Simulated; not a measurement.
Two structures of CH₈AlNS, singlet, reached by relaxing down either side of one saddle point (PBE0-D4/def2-TZVP). Energies are electronic, without zero-point energy. Computed with an electronic-structure code (basis: def2-TZVPP and def2-QZVPP); correlated methods freeze the cores. Extrapolation: Hartree–Fock as exp(−7.88 √X), correlation as X^−2.97. First:

```
12
angstrom
Al -0.7700 -1.2511 0.3612
S 1.0716 -1.7621 1.5272
H -0.7757 -1.7061 -1.1699
H -2.1008 -1.2736 1.2425
H -0.4708 1.1535 1.0739
N -0.5619 0.7684 0.1376
C 0.5862 1.1781 -0.6871
H 1.8116 -2.0359 0.4407
H -1.4257 1.1435 -0.2444
H 0.6617 2.2634 -0.7760
H 0.4806 0.7364 -1.6775
H 1.4932 0.7855 -0.2281
```

Second:

```
atom    x (Å)    y (Å)    z (Å)
 Al1  -0.9317  -1.0441  -0.0354
  S2   0.7888  -1.6746   1.8595
  H3  -0.2323  -2.0300  -1.0743
  H4  -2.2039  -1.4364   0.8383
  H5   0.5333  -0.6139   2.6430
  N6  -0.6657   0.7027  -0.3028
  C7   0.3180   1.3247  -1.1569
  H8   1.8385  -1.0709   1.2782
  H9  -1.2434   1.3813   0.1692
 H10   1.0607   1.9179  -0.6037
 H11  -0.1308   1.9876  -1.9079
 H12   0.8687   0.5557  -1.7070
```

(1) Which bonds change from the first to the second?

(2) Give the saddle point's structure and its height above each. (An estimate is asked for; the value comes from the calculation.)

The T1 diagnostic stays at or below 0.012.

Results:

(1) AlH₃S ([AlH2][SH]) + CH₅N ([CH3][NH2]) → CH₆AlN ([CH3][NH][AlH2]) + H₂S (still joined by a long Al–S bond); bonds formed: S2–H5; dative contacts that become bonds: Al1–N6; bonds broken: H5–N6; bonds weakened to dative contacts: Al1–S2.

(2) By the calculation: 34.88 kcal/mol above the first and 4.46 kcal/mol above the second (CCSD(T) at an estimated basis limit (MP2 extrapolated from triple and quadruple zeta, plus CCSD(T) − MP2 in triple zeta)).
```xyz
12
angstrom
Al -0.9306 -1.1518 0.0231
S 0.7168 -1.3292 1.9741
H -0.2329 -2.0153 -1.1141
H -2.3082 -1.5055 0.7266
H 0.4128 -0.0627 1.3902
N -0.5114 0.6446 0.0170
C 0.3780 1.2824 -0.9370
H 1.7769 -1.4959 1.1656
H -1.2048 1.2935 0.3641
H 0.9389 2.1105 -0.4890
H -0.1443 1.6742 -1.8183
H 1.1086 0.5551 -1.3021
```

Labels in which every atom is bracketed show which atoms are joined, not bond orders.

For scale, one of the runs: CCSD(T)/def2-TZVPP, 258 basis functions, launched by `dft run in.yaml --threads 4 --pin off --events-out ev --progress --plain --max-ram 9574MiB`. Time: 120 s of wall clock on 4 CPU threads of an Arm Neoverse V1; the host was shared. Peak host memory: 5.6 GiB.
